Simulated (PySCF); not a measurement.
A series of related compounds: `COC(=O)c1coc(C)p1`, C₆H₇O₃P; SMILES Cc1oc([SiH3])cp1, C₄H₇OPSi; SMILES Cc1occp1, C₄H₅OP; `Cc1oc(C(C)C)cp1`, C₇H₁₁OP; SMILES O1C(C)=PC=C1Cl, C₄H₄ClOP; SMILES Cc1cpc(C)o1, C₅H₇OP; SMILES C1(C)=PC=C(C(C)(C)C)O1, C₈H₁₃OP; `InChI=1S/C7H9OP/c1-5-8-4-7(9-5)6-2-3-6/h4,6H,2-3H2,1H3`; SMILES Cc1oc([Si](C)(C)C)cp1, C₇H₁₃OPSi; SMILES Cc1occ(Cl)p1, C₄H₄ClOP.

[PySCF 2.14.0 with density-fitted response routines: geometry from GFN2-xTB; shieldings: GIAO PBE0/pcSseg-1; rapidly exchanging positions averaged; gas phase; non-relativistic; a single conformation]

Referencing at the same level of theory: $^{31}$P (σ = 318.38 ppm) vs H3PO4.

How does the $^{31}$P shift change along the series?

## Answers


| compound | change | δ (ppm) | HOMO–LUMO gap (eV) |
| --- | --- | --- | --- |
| COC(=O)c1coc(C)p1 | H replaced by COOCH3 | 128.0 | 5.65 |
| Cc1oc([SiH3])cp1 | H replaced by SiH3 | 115.7 | 5.80 |
| Cc1occp1 | base | 114.9 | 5.90 |
| Cc1oc(C(C)C)cp1 | H replaced by iPr | 126.4 | 5.75 |
| Cc1oc(Cl)cp1 | H replaced by Cl | 132.4 | 5.67 |
| Cc1cpc(C)o1 | H replaced by CH3 | 121.3 | 5.68 |
| Cc1oc(C(C)(C)C)cp1 | H replaced by tBu | 126.4 | 5.75 |
| Cc1occ(C2CC2)p1 | H replaced by cPr | 107.3 | 5.75 |
| Cc1oc([Si](C)(C)C)cp1 | H replaced by SiMe3 | 114.5 | 5.80 |
| Cc1occ(Cl)p1 | H replaced by Cl | 122.0 | 5.87 |

Cost: 10 timed runs behind this (PBE0/pcSseg-1 NMR shielding; inputs of 11 to 23 atoms) took 11 to 73 s of wall time each (median 51 s), on one thread of various Arm Neoverse processors (where recorded). Some hosts were shared with other jobs.
